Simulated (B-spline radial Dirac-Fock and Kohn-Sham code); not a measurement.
These are calculated numbers from a radial finite-basis atomic code; the model is Dirac-Fock energy differences between relaxed states, corrected for Breit and QED terms. The model has no electron correlation.

Q: An atom or ion in its tabulated ground configuration has these computed binding energies (the last is its least bound level). Which is it?

```csv
level,binding energy (eV)
M2,5495.0
M4,4094.5
N1,1862.1
N2,1699.4
N7,825.6
O1,745.5
"O4,5",510.9
```

A: Pa²¹⁺: Z = 91 with 70 electrons, [Xe] 4f14 5d2.
